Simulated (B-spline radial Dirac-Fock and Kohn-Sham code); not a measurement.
# U⁷³⁺: scattering cross sections and density moments

System: uranium as U⁷³⁺, configuration [Ar] 3d1.

Calculated with a B-spline atomic structure program, using Dirac-Fock densities.

| Quantity | Value |
| --- | --- |
| Sum of ⟨r⟩ | 1.701 bohr |
| Sum of ⟨r²⟩ | 0.2296 bohr² |
| Sum of ⟨1/r⟩ | 557.60 per bohr |
| Langevin diamagnetic susceptibility | -0.182 × 10⁻⁶ cm³/mol |
| Lamb shielding (α²/3)Σ⟨1/r⟩ | 9898 ppm |

Coherent scattering is the Thomson cross section weighted by f₀², without anomalous dispersion; incoherent scattering is Klein-Nishina weighted by S. The Lamb formula is the non-relativistic shielding expression. Electron correlation is left out. A dash stands where the photon energy is too low for the approximation behind that column; near and below the binding energies the other columns are rough too.

```tsv
hν (keV)	coherent (b)	incoherent (b)	incoherent per electron (b)
1	240.0	–	–
2	239.6	–	–
8.0478	231.4	–	–
17.4793	203.6	–	–
100	43.21	5.256	0.277
200	15.12	5.798	0.305
500	3.168	4.956	0.261
1000	0.8704	3.840	0.202
```

Incoherent scattering overtakes coherent scattering between 200 and 500 keV.
